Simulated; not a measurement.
Species: Yb2+. Configuration: [Kr] 4d10 4f14 5s2 5p4 6p2 (not the ground configuration). All-electron calculation, Dirac Kohn-Sham, BP86, spin-unpolarised, spherical densities, point nucleus; open shells fill j = l - 1/2 first. Program: a radial shooting solver on a logarithmic mesh with Libxc functionals.

Radial electron density D(r) = 4 pi r^2 rho(r):

| r (bohr) | D(r) (e/bohr) |
|---|---|
| 0.0007189 | 3.632 |
| 0.0008369 | 4.638 |
| 0.0009743 | 5.908 |
| 0.001134 | 7.501 |
| 0.00132 | 9.489 |
| 0.001537 | 11.95 |
| 0.00179 | 14.98 |
| 0.0021 | 18.88 |
| 0.002445 | 23.35 |
| 0.002846 | 28.66 |
| 0.003313 | 34.86 |
| 0.003857 | 41.94 |
| 0.004491 | 49.85 |
| 0.005228 | 58.40 |
| 0.006086 | 67.29 |
| 0.007085 | 76.09 |
| 0.008248 | 84.19 |
| 0.009602 | 90.93 |
| 0.01118 | 95.61 |
| 0.01312 | 97.75 |
| 0.01527 | 97.01 |
| 0.01778 | 94.04 |
| 0.0207 | 90.06 |
| 0.02409 | 86.93 |
| 0.02805 | 86.73 |
| 0.03265 | 91.02 |
| 0.03801 | 99.93 |
| 0.04426 | 111.5 |
| 0.05152 | 121.7 |
| 0.05998 | 126.2 |
| 0.06982 | 122.5 |
| 0.08129 | 112.1 |
| 0.09539 | 100.7 |
| 0.111 | 96.57 |
| 0.1293 | 101.7 |
| 0.1505 | 110.9 |
| 0.1752 | 113.6 |
| 0.204 | 102.7 |
| 0.2375 | 81.47 |
| 0.2764 | 61.94 |
| 0.3218 | 54.62 |
| 0.3746 | 59.01 |
| 0.4361 | 64.94 |
| 0.5077 | 62.98 |
| 0.5911 | 52.14 |
| 0.6937 | 37.39 |
| 0.8075 | 25.97 |
| 0.9401 | 18.64 |
| 1.094 | 13.95 |
| 1.274 | 10.18 |
| 1.483 | 6.730 |
| 1.727 | 3.909 |
| 2.01 | 2.091 |
| 2.34 | 1.241 |
| 2.724 | 0.9791 |
| 3.172 | 0.8804 |
| 3.692 | 0.7097 |
| 4.333 | 0.4443 |
| 5.044 | 0.2148 |
| 5.872 | 0.07581 |
| 6.836 | 0.01912 |
| 7.958 | 0.003402 |
| 9.265 | 0.0004055 |

D(r) has 4 maxima, at r = 0.0135, 0.0605, 0.168, 0.458 bohr, and minima at 0.0263, 0.110, 0.322 bohr, inside which lie 2.02, 11.17, 29.69 electrons.

The calculation behind this needed 0.18 s of wall time on one thread (processor not recorded).
